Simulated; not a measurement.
`CC[O][SnH3]` + HCl → `[Cl][SnH3]` + ethanol  (ligand exchange at the Sn–O bond)

Calculated with an electronic-structure code (gas phase, PBE0-D4/def2-TZVP geometries, no zero-point term in ΔE). CCSD(T)/CBS is the MP2 limit (def2-TZVPP, def2-QZVPP) plus CCSD(T) − MP2 in def2-TZVPP, frozen cores. This one scheme is used for every species. DFT in def2-TZVPP. B3LYP here is the variant with VWN-RPA as its local correlation; programs differ in this. Elements past krypton have def2 core potentials. For Sn outer-core shells are correlated without core-valence functions, which leaves a few kJ/mol of doubt a bond. Each species was taken in one conformer, which may not be the lowest.

**Question.** Is it downhill or uphill in electronic energy at CCSD(T)/CBS, and by how much? (An estimate is asked.)

**Answer.** Computed: Downhill: ΔE = -17.3 kcal/mol.

**Question.** What do these levels give: LDA (SPW92), B97M-V, B3LYP-D4, r2SCANh-D4, revPBE, MP2/def2-TZVPP? (Estimate.)

**Answer.** Computed: LDA (SPW92) -17.8, B97M-V -18.1, B3LYP-D4 -18.1, r2SCANh-D4 -19.0, revPBE -19.3, MP2/def2-TZVPP -16.9 kcal/mol.

Largest T1 diagnostic among the species: 0.013.

From BLYP to BHLYP (50 % exact exchange), in def2-TZVPP and without D4, ΔE moves by −2.3 kcal/mol. The D4 term adds +1.2 kcal/mol with B3LYP and +0.7 kcal/mol with PBE0; it sums over pairs of atoms, weighted by their polarisabilities, and B3LYP, whose exchange is more repulsive, gets the larger term.

Wall times of runs on species here (2 to 12 atoms): CCSD(T)/def2-QZVPP single point, 0.95 s on 2 threads; PBE0-D4/def2-TZVP vibrational analysis (4 runs), 1.5 s to 2.9 min each on 2 to 4 threads. The processor was Arm Neoverse V1 (where recorded). Some hosts were shared, so the times are rough. The program was a development build.
